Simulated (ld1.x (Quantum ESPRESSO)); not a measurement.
# LDA (PZ) PAW dataset for Te (Z = 52), fully relativistic all-electron reference.

tellurium, PAW, made with ld1.x (Quantum ESPRESSO) 7.5 (LDA (PZ), fully relativistic). Core [Kr], reference 4d10 5s2 5p3.75 (charge +0.25). Waves: 5s (bound): rcut 1.30, rcutus 1.65 bohr; 5s channel at -0.85 Ry: rcut 1.30, rcutus 1.65 bohr; 5p (bound): rcut 1.65, rcutus 1.90 bohr; 5p channel at 0.05 Ry: rcut 1.65, rcutus 1.90 bohr; 4d (bound): rcut 0.95, rcutus 1.15 bohr; 4d channel at -0.2 Ry: rcut 0.95, rcutus 1.15 bohr. Local part: all-electron potential smoothed inside 1.60 bohr (lloc = -1). Core correction: a·sin(br)/r model core, default radius (ld1.x builds one for every PAW set, though the input has nlcc=.false.). Augmentation charge: PSQ, inside the norm-conserving radii.

Open shells are filled in proportion to 2j + 1 (rel_dist='average').

All-electron outer shells of the reference configuration (LDA (PZ), scalar-relativistic, ld1.x):

```tsv
shell	level (eV)	outermost node (bohr)	outermost maximum (bohr)
4s	-166.12	0.38	0.70
4p	-116.32	0.38	0.74
4d	-43.82	0.36	0.81
5s	-17.35	0.91	1.77
5p	-7.96	1.00	2.14
```

**Question.** Does this generation succeed?

**Answer.** No. ld1.x (Quantum ESPRESSO) 7.5 stopped with "new_paw_hamiltonian: negative rho": the pseudo-density turned negative during the self-consistent test, most likely because a state had been found with a wrong node count and its wave set to zero before. Before that it printed "Warning: n=1, l=0 expected 0 nodes, found 1".

Run time: the run behind this lasted 0.81 s of wall time on one thread (processor not recorded).
